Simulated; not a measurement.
`CCC[O][AlH2]` + `C=C[NH][Zn][CH3]` → `[CH3][Zn][NH][AlH2]` + `C=COCCC`  (formal exchange of groups at the Al–O bond)

Calculated with an electronic-structure code (gas phase, PBE0-D4/def2-TZVP geometries, no zero-point term in ΔE). CCSD(T)/CBS adds triple-zeta CCSD(T) − MP2 to the extrapolated MP2 energy (def2 sets, frozen cores). DFT in def2-TZVPP. Scalar relativity is left out up to krypton. Each species was taken in one conformer, which may not be the lowest.

`CCC[O][AlH2]`:

Cartesian coordinates in Å:
```
C 1.635 1.477 0.071
C 0.726 0.429 -0.548
C 0.023 -0.410 0.500
O -0.761 -1.411 -0.087
Al -2.421 -1.699 -0.159
H 2.131 2.075 -0.696
H 2.412 1.014 0.684
H 1.073 2.163 0.712
H 1.298 -0.239 -1.199
H -0.030 0.909 -1.180
H 0.773 -0.886 1.145
H -0.583 0.244 1.145
H -3.400 -0.699 0.587
H -2.878 -2.968 -0.976
```

`C=C[NH][Zn][CH3]`:

Cartesian coordinates in Å:
```
C -0.211 -1.797 -1.332
C 0.840 -1.735 -0.506
N 1.140 -0.726 0.375
Zn 0.142 0.796 0.624
C -0.879 2.401 0.912
H -0.347 -2.645 -1.987
H -0.959 -1.009 -1.379
H 1.548 -2.562 -0.516
H 1.984 -0.892 0.897
H -0.582 2.889 1.843
H -0.730 3.109 0.094
H -1.945 2.170 0.975
```

`[CH3][Zn][NH][AlH2]`:

Cartesian coordinates in Å:
```
C -0.767 0.059 -2.309
Zn -0.507 0.186 -0.404
N -0.224 0.290 1.404
Al 1.214 -0.279 2.259
H 0.155 -0.263 -2.798
H -1.053 1.026 -2.728
H -1.549 -0.663 -2.550
H -0.971 0.715 1.937
H 1.357 -0.134 3.833
H 2.345 -0.937 1.355
```

`C=COCCC`:

Cartesian coordinates in Å:
```
C 0.569 0.868 -2.605
C -0.102 1.596 -1.717
O -0.425 1.274 -0.454
C -0.006 0.006 0.008
C -0.461 -0.161 1.437
C -0.047 -1.508 2.004
H 0.953 -0.122 -2.399
H 0.744 1.282 -3.588
H -0.474 2.587 -1.958
H 1.088 -0.068 -0.065
H -0.434 -0.777 -0.632
H -1.548 -0.050 1.475
H -0.040 0.651 2.037
H -0.380 -1.618 3.038
H 1.040 -1.628 1.993
H -0.477 -2.332 1.429
```

```csv
level,ΔE (kJ/mol)
PBE-D4,32.8
PBE,32.5
MP2/def2-QZVPP,32.8
HF/CBS(def2),43.1
```

What does CCSD(T)/CBS give? (An estimate is asked.)

The program gave: +31.9 kJ/mol. The listed levels differ from it by 0.9, 0.6, 0.9, 11.2 kJ/mol.

Largest T1 diagnostic among the species: 0.014.

In def2-TZVPP, CCSD(T) changes the Hartree–Fock value by −11.8 kJ/mol (the triples alone add −2.7 kJ/mol) and MP2 by −10.6 kJ/mol.

CCSD(T)/CBS has its own doubt, a few kJ/mol, so smaller differences from it don't rank the levels.

Wall-clock times of runs on species here (10 to 16 atoms): PBE-D4/def2-TZVPP single point (4 runs), 2.9 to 10 s each on 2 to 4 threads, plus one NVIDIA H100 GPU for one of the runs; MP2/def2-QZVPP single point (2 runs), 9 to 38 s each on 2 to 4 threads, plus one NVIDIA H100 GPU for one of the runs; PBE0-D4/def2-TZVP relaxation (4 runs), 14 to 53 s each on 2 to 4 threads, plus one NVIDIA H100 GPU for one of the runs; PBE0-D4/def2-TZVP vibrational analysis (3 runs), 2 to 4.1 min each on 4 threads. They ran on various AMD EPYC and Arm Neoverse processors. The hosts and some GPUs were shared with other jobs. The program was a development build.
